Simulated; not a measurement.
A nudged elastic band was laid between two geometries of CH6BFO (10 atoms, charge 0, multiplicity 1).

Computed with an electronic-structure code, RKS PBE0-D4/6-31G*.

| Item | Value |
| --- | --- |
| movable images | 7 |
| climbing image | yes |
| spring | 5.0 eV/Å² |
| optimiser | quadratic models (default) |
| start path | through a guess of the saddle point |
| force threshold | 0.03 eV/Å |
| iteration limit | 60 |
| end points | relaxed |

Image 0:

```xyz
10
Properties=species:S:1:pos:R:3
B 0.031 -0.079 0.113
H 0.000 -0.710 1.152
C 1.394 0.002 -0.701
H 1.569 -0.967 -1.185
H 1.369 0.752 -1.503
H 2.276 0.190 -0.073
F -1.119 -0.116 -0.610
O -0.070 1.610 0.845
H 0.830 1.969 0.858
H -0.325 1.481 1.771
```

Image 8:

```xyz
10
Properties=species:S:1:pos:R:3
B 0.007 0.789 -0.603
H 0.149 -0.524 2.858
C 1.393 0.101 -0.885
H 1.323 -0.973 -0.669
H 1.652 0.181 -1.948
H 2.228 0.503 -0.302
F -1.052 0.446 -1.337
O -0.229 1.720 0.359
H 0.572 1.932 0.852
H -0.090 -0.043 2.343
```

Task: Which bonds break or form, and what moves?

Result: Bonds broken: B1–H2, O8–H10. Bonds formed: H2–H10. CH6BFO becomes CH4BFO + H2.

Task: Give the energies along the band, and the barrier.

Result: It converged. The highest image is number 3 of 0 to 8, 0.95 eV above the first end and 2.06 eV above the last; the last end lies 1.11 eV below the first. Neighbouring images differ by up to 1.3 eV, so the band resolves the path poorly. A vibrational analysis at the climbing image gives one clearly imaginary mode, 1408i cm⁻¹: a first-order saddle point. The orbitals stay closed-shell, which can raise the energy where a bond breaks towards radicals; this wasn't checked here.

```csv
image,path coordinate (Å),energy (eV),B1–H2 (Å),O8–H10 (Å),H2–H10 (Å)
0,0.00,0.00,1.22,0.97,2.30
1,0.44,0.03,1.22,0.97,2.04
2,0.88,0.34,1.25,0.99,1.53
3,1.32,0.95,1.38,1.24,1.04
4,1.94,-0.35,1.88,1.83,0.76
5,2.55,-0.96,2.44,2.31,0.74
6,3.16,-1.08,2.99,2.67,0.74
7,3.78,-1.10,3.40,2.71,0.74
8,4.39,-1.11,3.70,2.66,0.74
```

Task: What is the geometry of the highest image?

Result: 
```xyz
10
Properties=species:S:1:pos:R:3
B -0.001 0.260 0.077
H 0.003 -0.422 1.279
C 1.377 0.034 -0.659
H 1.458 -0.989 -1.040
H 1.452 0.706 -1.525
H 2.251 0.212 -0.019
F -1.162 -0.019 -0.549
O -0.123 1.648 0.826
H 0.734 2.100 0.794
H -0.034 0.601 1.483
```

Time of the run: 6 min on 1 thread of Arm Neoverse V1 (shared host), peak memory 0.14 GiB.
